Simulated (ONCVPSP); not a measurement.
# Varying the ONCV potential for neptunium

Base potential:

* Element: neptunium (Np)
* Generator: ONCVPSP 4.0.1
* Type: optimised norm-conserving Vanderbilt (ONCV)
* Functional: PBE
* Relativity: fully relativistic
* Frozen core: [Xe] 4f14 5d10
* Valence charge: 15
* Reference configuration: 5f4 6s2 6p6 6d1 7s2
* Partial waves: 6s+7s: rc 2.65 bohr, ncon 4, nbas 8, qcut 4 1/bohr, 2 projectors; 6p: rc 2.45 bohr, ncon 4, nbas 8, qcut 4.4 1/bohr, 1 projector; 6d: rc 2.75 bohr, ncon 4, nbas 7, qcut 3.6 1/bohr, 2 projectors, debl 2.9 Ha; 5f: rc 1.90 bohr, ncon 3, nbas 8, qcut 10.2 1/bohr, 2 projectors, debl 2.5 Ha
* Local potential: polynomial inside 1.65 bohr (lpopt 5, dvloc0 0 Ha)
* Core correction: Teter function fitted to the true core (icmod 2), fcfact 0.15

Open shells are filled in proportion to 2j + 1.

All-electron outer shells of the reference configuration (PBE, scalar-relativistic, ld1.x):

| shell | level (eV) | outermost node (bohr) | outermost maximum (bohr) |
| --- | --- | --- | --- |
| 5d | -104.66 | 0.42 | 0.78 |
| 6s | -49.96 | 0.76 | 1.32 |
| 6p | -23.99 | 0.87 | 1.58 |
| 7s | -4.30 | 1.71 | 3.42 |
| 5f | -4.27 | 0.43 | 1.02 |
| 6d | -2.26 | 1.05 | 2.35 |

Cutoffs, loose and tight: the cutoffs (Ha) at which the residual kinetic energy of the hardest occupied pseudo-wave falls to 1 and 0.1 mHa per electron. They do not see the model core or the augmentation charge, which bear on the density cutoff. Test errors are all-electron minus pseudo excitation energies from the reference, over the configurations 5f4 6s2 6p6 6d1 7s1; 5f4 6s2 6p6 6d1 7s0; 5f4 6s2 6p6 6d0 7s0; 5f4 6s1 6p6 6d1 7s2. A dash means not determined; rows that change the core or the reference have their own tests. The largest error is taken over the tests solved by every variant that gives reliable tests at all: 5f4 6s1 6p6 6d1 7s2; 5f4 6s2 6p6 6d1 7s0; 5f4 6s2 6p6 6d1 7s1.

```tsv
change	outcome	cutoff, loose	cutoff, tight	bound ghosts	GHOST(+) flags above zero	largest test error (meV)
base	generated	36 Ha	41 Ha	none	s	-193
s: qcut 2.6; p: qcut 2.9; d: qcut 2.4; f: qcut 6.7	generated	31 Ha	101 Ha	none	s	-238
s: qcut 3.1; p: qcut 3.4; d: qcut 2.8; f: qcut 7.9	generated	27 Ha	31 Ha	none	s	-227
s: qcut 3.4; p: qcut 3.8; d: qcut 3.1; f: qcut 8.8	generated	31 Ha	34 Ha	none	s	-215
f: qcut 10.1	generated	36 Ha	41 Ha	none	s	-194
s: qcut 4.5; p: qcut 4.9; d: qcut 4; f: qcut 11.5	generated	40 Ha	46 Ha	none	s	-171
s: qcut 4.9; p: qcut 5.4; d: qcut 4.4; f: qcut 12.5	generated	44 Ha	51 Ha	none	s	-158
s: qcut 5.4; p: qcut 5.9; d: qcut 4.8; f: qcut 13.7	failed: ERROR pspot: first pseudo wave function has node, program will stop	–	–	–	–	–
s: qcut 5.9; p: qcut 6.5; d: qcut 5.3; f: qcut 15	generated	40 Ha	45 Ha	none	s	-122
```

Cost: 9 timed runs behind this (1 unconverged or failed) lasted 2.5 to 9.4 s of wall time each (median 9.1 s), on one thread (processor not recorded).
